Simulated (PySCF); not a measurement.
# Static response to an electric field

Compound: (Cl2Al-mu-Me)2, C2H6Al2Cl4.
Cartesian coordinates in Å at the PBE0-D3(BJ)/def2-SVP level; atoms count from 1:
```
atom  x, y, z in Å
Al1   -0.8698    0.9059    0.2012
Cl2   -2.9133    0.4760   -0.0776
Cl3   -0.2956    2.8372    0.7968
C4     0.1700    0.4973   -1.5739
Al5    0.7885   -0.9764   -0.2191
Cl6    2.8683   -0.7607   -0.0019
Cl7    0.0131   -2.8443   -0.8088
C8    -0.0554   -0.4092    1.6163
H9    -0.7515    0.9413   -2.0001
H10    0.3238   -0.3300   -2.2943
H11    0.9865    1.2235   -1.6982
H12    0.7086    0.1202    2.2041
H13    0.0475   -1.4955    1.8075
H14   -1.0402   -0.2293    2.0913
```

Level: wB97X-D/def2-SVPD (PySCF), static field, nuclei fixed, core orbitals frozen in the response. The polarisability tensor in these axes (au):

```
x   125.37  -1.90   0.74
y    -1.90 124.61   4.51
z     0.74   4.51 109.91
```

**Question.** Diagonalise the tensor; give its mean and Δα, where Δα² is half the sum of the squared differences of the eigenvalues.

**Answer.** Principal values 108.55, 124.04 and 127.31 au; mean 119.96 au = 17.78 Å³ = 19.78 × 10⁻⁴⁰ C²·m²/J; Δα = 17.36 au (14 % of the mean).

**Question.** What is the dipole moment, and where does it point?

**Answer.** (0.13, 0.16, 0.05) D, 0.21 D in size, pointing from the negative to the positive side. Measured along this direction, the outermost atoms are Cl7 at the negative end and Cl3 at the positive end.

**Question.** Traceless (Buckingham) quadrupole moment about the centre of nuclear charge: eigenvalues?

**Answer.** -14.54, -8.28, 22.82 D·Å. The values depend on the origin, since the dipole doesn't vanish. The electronic extent ⟨r²⟩ about the same centre is 2723 bohr², a root-mean-square distance of 2.61 Å for the 112 electrons.

**Question.** What would n − 1 = 2πNα be for an ideal gas of these molecules at 500 K and 1 atm, electronic part alone?

**Answer.** N = p/kT = 1.4678 × 10¹⁹ cm⁻³, so n − 1 = 2π × N × 17.78 × 10⁻²⁴ cm³ = 1639 × 10⁻⁶ at long wavelengths.

**Question.** What depolarisation ratio follows for Rayleigh scattering of linearly polarised light, taking the static tensor?

**Answer.** ρ = 3Δα²/(45ᾱ² + 4Δα²) = 903.9/(647613 + 1205.2) = 0.00139.

**Question.** Molar refractivity from α?

**Answer.** Lorentz–Lorenz: R = (4π/3)N_A α = 2.5225 cm³/(mol·Å³) × 17.78 Å³ = 44.8 cm³/mol, in the limit of long wavelengths.

**Question.** Form Σ f/ω² (atomic units) for the 15 lowest TDDFT singlets, given as eV and f, and set it beside the mean polarisability, which is this sum over all singlets: 7.97, 0.0018; 8.05, 0.0047; 8.09, 0.0597; 8.13, 0.0001; 8.25, 0.0003; 8.26, 0.0004; 8.34, 0.2667; 8.38, 0.2678; 8.46, 0.0022; 8.55, 0.0002; 8.59, 0.0001; 8.61, 0.0280; 8.64, 0.0112; 8.66, 0.0253; 8.74, 0.0097.

**Answer.** They add up to 7.18 au, 6.0 % of the 119.96 au; the largest single term is 2.84 au, from the state at 8.34 eV. Terms in order: 0.02, 0.05, 0.68, 0.00, 0.00, 0.00, 2.84, 2.82, 0.02, 0.00, 0.00, 0.28, 0.11, 0.25, 0.09 au. Higher excitations give the rest. The strengths listed sum to 0.678.

Geometry: PBE0-D3(BJ)/def2-SVP; no solvent, vibrations or thermal averaging.

The TDDFT wB97X-D/def2-SVPD run behind this (14 atoms in its input) took 76 s of wall time on one thread of Arm Neoverse V2, with a peak memory of 1.1 GiB. The host was shared with other jobs.
